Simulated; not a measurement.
The antimony ion Sb4+, 47 electrons, occupied as [Kr] 4d10 5s1. Calculated with a radial shooting solver on a logarithmic mesh with Libxc functionals: scalar-relativistic Kohn-Sham, SCAN, spin-polarised, spherical densities, finite nucleus; open shells are filled with parallel spins first (spin-orbit coupling, left out, can overturn this in heavy ions); meta-GGA in the generalised Kohn-Sham scheme; Fermi nuclear charge, rms radius 4.6802 fm.

X-ray form factor f0, the Fourier transform of the density (f0(0) = 47):

sin(theta)/lambda (1/angstrom),f0 (electrons)
0.05,46.550
0.1,45.266
0.15,43.323
0.2,40.946
0.25,38.357
0.3,35.732
0.4,30.834
0.5,26.763
0.6,23.601
0.8,19.400
1,16.683
1.25,13.872
1.5,11.322
2,7.623

The run behind this took 0.3 s on one thread (processor not recorded).
